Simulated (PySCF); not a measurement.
Isomers of C6H13N. Method: TDDFT CAM-B3LYP/def2-SVPD, vertical, gas phase, core orbitals frozen in the response in PySCF 2.14.0, density-fitted response routines. Geometries: PBE0-D3(BJ)/def2-SVP; one conformer of each isolated species. Triplets are in the Tamm–Dancoff approximation.

**Question.** Rank by computed lowest singlet excitation energy, highest first.
A. `CC(C)=NC(C)C`
B. `C1CCCNCC1`
C. `C=N[C@H](C)CCC`
D. `C1CCN(C1)CC`

**Answer.** D (6.13 eV), B (5.98 eV), A (5.17 eV), C (4.93 eV).

```tsv
SMILES	S1 (eV)	T1 (eV)	gap (eV)	f (S1)	α (au)	LUMO (eV)	S1 mainly
CCN1CCCC1	6.13	5.89	8.94	0.019	80.3	1.45	H→L (91%)
C1CCCNCC1	5.98	5.74	9.18	0.001	78.6	1.37	H→L (76%)
CC(C)=NC(C)C	5.17	–	9.47	0.003	84.2	1.21	H→L+1 (89%)
C=N[C@H](C)CCC	4.93	4.11	9.54	0.001	83.3	0.79	H→L (97%)
```

H and L stand for HOMO and LUMO; a dash means that no computed state gives the value.

Mean S1 by what the SMILES shows (count): single bonds only 6.06 eV (2); a double or triple bond but no aromatic ring 5.05 eV (2).

- `CCN1CCCC1`: Löwdin shares by element: HOMO nitrogen 56%, carbon 23% or more (atoms not listed hold the other 21%); LUMO carbon 35% or more (atoms not listed hold the other 65%).
- `C1CCCNCC1`: Löwdin shares by element: HOMO nitrogen 57%, carbon 18% or more, hydrogen 5% or more (atoms not listed hold the other 20%); LUMO carbon 23% or more, hydrogen 20% or more (atoms not listed hold the other 57%).
- `CC(C)=NC(C)C`: Löwdin shares by element: HOMO nitrogen 57%, carbon 28% or more (atoms not listed hold the other 16%); LUMO carbon 30% or more, hydrogen 16% or more (atoms not listed hold the other 54%).
- `C=N[C@H](C)CCC`: Löwdin shares by element: HOMO nitrogen 58%, carbon 24% or more, hydrogen 6% or more; LUMO carbon 36% or more, nitrogen 35%, hydrogen 18% or more.

Run times: 4 timed runs behind this (TDDFT CAM-B3LYP/def2-SVPD; inputs of 20 atoms) needed 62 s to 2.9 min of wall time each, on one thread of Arm Neoverse V1 (where recorded). Some hosts were shared with other jobs.
